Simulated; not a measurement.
Exchange energies: the exact (Fock) value of the Kohn-Sham orbitals and density-functional approximations, as 100 (|E| - |E exact|)/|E exact|, negative where the magnitude is too small. Species: C2+ [He] 2s2; Cd+ [Kr] 4d10 5s1; Au+ [Xe] 4f14 5d10. Calculated with a radial shooting solver on a logarithmic mesh with Libxc functionals: non-relativistic Kohn-Sham, PBE, spin-polarised, spherical densities, point nucleus. Every spin shell is full or empty, so the densities are truly spherical. Functionals are evaluated on that one density, not self-consistently.

functional	C2+	Cd+	Au+
exact (hartree)	-4.30517	-148.651	-337.972
LDA	-12.83	-4.92	-3.80
B88	-0.15	+0.04	+0.09
PBEsol	-5.27	-2.28	-1.78
revPBE	+0.28	-0.27	-0.23
PW91	-0.62	+0.01	+0.07
AM05	-10.12	-4.57	-3.60
SOGGA	-5.41	-2.30	-1.79
TPSS	+0.51	-0.25	-0.40
revTPSS	+0.30	-0.89	-0.88
TASK	-2.71	-2.25	-1.82
MVS	-0.54	+0.08	+0.10

Time and hardware: 3 timed runs behind this needed 0.13 to 0.41 s of wall time each, on one thread (processor not recorded).
